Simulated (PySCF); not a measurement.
Spin states and ions at one geometry of [Ta(H2CO)4]3+

PySCF 2.14.0, RKS B3LYP, Ta def2-SVP with ECP60, O def2-SVP, C def2-SVP, H def2-SVP; non-relativistic Hamiltonian with scalar-relativistic core potentials where named; density fitting; no spin-orbit coupling; singlets restricted, open shells unrestricted. The geometry is relaxed for charge +3, singlet, vacuum:

```xyz
17

Ta    0.0000    0.0000    0.0000
O     1.1954    1.0964    1.1034
C     1.9333    1.7699    1.8729
H     1.9992    1.4969    2.9415
H     2.5031    2.6206    1.4570
O    -1.1954   -1.0964    1.1034
C    -1.9333   -1.7699    1.8729
H    -1.9992   -1.4969    2.9415
H    -2.5031   -2.6206    1.4570
O     1.1954   -1.0964   -1.1034
C     1.9333   -1.7699   -1.8729
H     2.5031   -2.6206   -1.4570
H     1.9992   -1.4969   -2.9415
O    -1.1954    1.0964   -1.1034
C    -1.9333    1.7699   -1.8729
H    -2.5031    2.6206   -1.4570
H    -1.9992    1.4969   -2.9415
```

Energies count from the relaxed state; an electron taken off or put on is at rest in vacuum. Charges and spins are Mulliken's.

```tsv
state	energy (eV)	spin squared	charge on Ta1 (e)	spin on Ta1 (e)	dipole about the centre of mass (D)
charge +3, singlet, vacuum	0.00	0.00	1.53	0.00	0.00
charge +3, triplet, vacuum	0.46	2.02	1.56	1.26	0.00
charge +4, doublet, vacuum	19.73	0.76	1.77	0.83	0.00
```

Problem. What does the state charge +2, doublet, vacuum give?

Solution. energy (eV) -14.24, spin squared 0.78, charge on Ta1 (e) 1.36, spin on Ta1 (e) 0.26, dipole about the centre of mass (D) 0.00.

With an electron taken off (doublet) the charges change, summed by element, by Ta +0.24 e, O +0.01 e, C +0.37 e, H +0.38 e. The vertical ionisation energy is 19.73 eV, against −ε(HOMO) = 18.04 eV of the relaxed state. The level lies 1.7 eV too high, as is usual for semilocal functionals and global hybrids, which keep a self-interaction error.

With an electron put on (doublet) the charges change, summed by element, by Ta -0.17 e, O -0.04 e, C -0.39 e, H -0.40 e. The vertical electron affinity is 14.24 eV, against −ε(LUMO) = 15.89 eV of the relaxed state.

Open shells may have lower solutions than those found.

Time and hardware: 5 timed runs behind this (inputs of 17 atoms) took 6.8 to 75 s of wall time each (median 8.3 s), on 4 threads of Intel Xeon 6975P-C (Granite Rapids). The hosts were shared with other jobs, which can slow a run.
